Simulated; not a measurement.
Results of a calculation; reference values are marked as such.
All-electron atom: B3+ in [He] (the NIST ground configuration).

Level of theory: scalar-relativistic Kohn-Sham, HCTH/407, spin-polarised, spherical densities, point nucleus (a radial shooting solver on a logarithmic mesh with Libxc functionals).

Energy parts (hartree):
part                     energy
total                 -22.02084
kinetic                21.94276
electron-nucleus      -46.82959
Hartree                 5.78883
exchange-correlation   -2.92284

Orbitals (lengths in bohr, moments of r in powers of bohr; r(max) is where P^2 peaks):
| orbital | occ. | eigenvalue (hartree) | r(max) |
|---|---|---|---|
| 1s | 2 | -8.52180 | 0.2103 |

The highest occupied level is 1s at -231.89 eV. The density falls to 0.001 e/bohr^3 at r = 1.23 bohr. Summed over all electrons, <r^2> = 0.2874 bohr^2, which gives a Langevin (diamagnetic) susceptibility term of -0.228 x 10^-6 cm^3/mol. For comparison, the ionisation energy in NIST's Atomic Spectra Database is 259.37 eV (theoretical). In exact Kohn-Sham theory the highest level is minus the ionisation energy, but local and semilocal functionals leave it too shallow, through self-interaction and a potential that decays too fast; potentials with the right tail come closer.

The run behind this took 0.07 s of wall time on one thread (processor not recorded).
